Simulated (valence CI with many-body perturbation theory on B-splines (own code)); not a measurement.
Results of a calculation; reference values are marked as such.
## Sensitivity of CI+MBPT for Cu VIII

Method: valence CI with perturbative core correlation (CI+MBPT): four valence electrons over a frozen Dirac-Fock core [Ar], a basis of 6 s, 6 p, 5 d, 5 f, 1 g functions for each j, with the one-electron correlation potential Σ1 (screened to all orders), the two-electron term Σ2, the three-electron term Σ3, Breit, model QED; selected single and double excitations, second order for the rest, scaled by the run's own slope (own B-spline code, finite nucleus).

No measured spectrum was set against this ion. As an estimate, terms of the open shell hold to 2 to 4 % of their energy, and close levels can change places; different configurations can be misplaced against each other by 1,000 to 8,000 cm⁻¹. Only levels of the ground parity were solved; by the run's estimate the other parity begins above the list, which can be wrong where configurations are misplaced.

The reference run has the lowest level 3d4 5D_0 and an ionisation energy of 166.196 eV. Its largest variational space holds 7790 state functions.

Changed runs:
A. Breit term on → off
B. averaging of valence orbitals over low configurations on → off; Breit term on → off; QED terms on → off
C. box radius (bohr) 13.131 → 6.63; natural orbitals for correlation on → off
D. correlating orbitals by l 3 3 3 3 1 → 0 0 0 0 0 (bad on purpose)

Excitation energies of the reference run in cm⁻¹, and shifts in cm⁻¹:

```tsv
Level	Reference	A	B	C	D
3d4 5D_1	374	+50	+48	-4.4	-5.7
3d4 5D_2	1065	+146	+140	-11	-12
3d4 5D_3	1998	+284	+275	-10	-10
3d4 5D_4	3116	+462	+450	-1.7	+1.4
3d4 3P_0	33578	-144	-255	+2495	+3145
3d4 3H_4	33846	+204	+156	+1453	+1571
3d4 3H_5	34656	+401	+349	+1425	+1534
3d4 3H_6	35417	+629	+571	+1417	+1521
3d4 3P_1	35879	+55	-70	+2479	+3121
3d4 3F_3	37940	+196	+114	+2043	+2452
3d4 3F_2	37992	+202	+113	+2113	+2557
3d4 3F_4	38278	+311	+230	+2035	+2436
Ionisation energy (eV)	166.196	+0.002	+0.0021	-0.047	+0.206
```

Timing: 5 timed runs behind this took 11 to 27 s of wall time each (median 25 s), on one thread of Intel Xeon Platinum 8488C (Sapphire Rapids). The hosts were shared, so the times are rough.
